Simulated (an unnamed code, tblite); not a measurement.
Cost and result up the ladder for `C[SiH2]N(C)[SiH2]N(C)[SiH2]N(C)C` (32 atoms). The state is a singlet with charge 0. Geometry: PBE-D4/def2-SVP.

```xyz
32

C     3.095    2.652    0.657
Si    3.374    1.337   -0.671
N     2.189    0.033   -0.591
C     2.191   -0.799    0.617
Si    0.937   -0.284   -1.781
N    -0.669    0.026   -1.130
C    -0.934    1.386   -0.641
Si   -2.001   -1.119   -1.092
N    -2.648   -1.197    0.532
C    -4.064   -1.284    0.823
C    -1.783   -1.504    1.655
H     2.115    3.154    0.524
H     3.118    2.206    1.672
H     3.889    3.426    0.611
H     3.284    1.948   -2.041
H     4.751    0.751   -0.462
H     3.227   -0.970    0.988
H     1.608   -0.353    1.457
H     1.755   -1.802    0.413
H     0.940   -1.733   -2.180
H     1.250    0.618   -2.942
H    -1.197    2.092   -1.462
H    -1.772    1.379    0.087
H    -0.046    1.799   -0.114
H    -3.186   -0.708   -1.929
H    -1.418   -2.401   -1.628
H    -4.382   -2.309    1.135
H    -4.350   -0.591    1.651
H    -4.661   -1.006   -0.069
H    -1.907   -2.553    2.024
H    -0.721   -1.365    1.369
H    -1.986   -0.828    2.519
```

The unnamed code on 4 threads of Arm Neoverse V1 on a shared host; xTB runs through tblite. Times are rough, summed over both states, and most runs start from the orbitals of an earlier one. PBE0-D4/def2-SVP serves as the yardstick here, not as an exact answer. The other state is a doublet.

The xTB rows come from tblite. HOMO above LUMO, or a gap near zero within one spin, warns that the state may not be the lowest or that an electron is smeared out.

Raw xTB energies of ions are shifted by several eV.

```
           level  functions  wall time  vertical IE (eV)  difference from PBE0-D4/def2-SVP (eV)                                     remarks
        GFN2-xTB         80          –             11.73                                   3.88                                           –
        GFN1-xTB        101          –             12.49                                   4.64                                           –
 PBE-D4/def2-SVP        271       23 s              7.32                                  -0.54  gap within one spin near zero (+1 doublet)
PBE0-D4/def2-SVP        271       42 s              7.86                                   0.00                                           –
```

Wall time of the runs with 32 atoms in the input: PBE-D4/def2-SVP single point in the unnamed code (2 runs), 7 to 16 s each on 4 threads; PBE0-D4/def2-SVP single point in the unnamed code (2 runs), 14 to 28 s each on 4 threads. They ran on Arm Neoverse V1. Each time covers all that its run computed. The machines were shared, so the times are rough. The unnamed code was a development build.
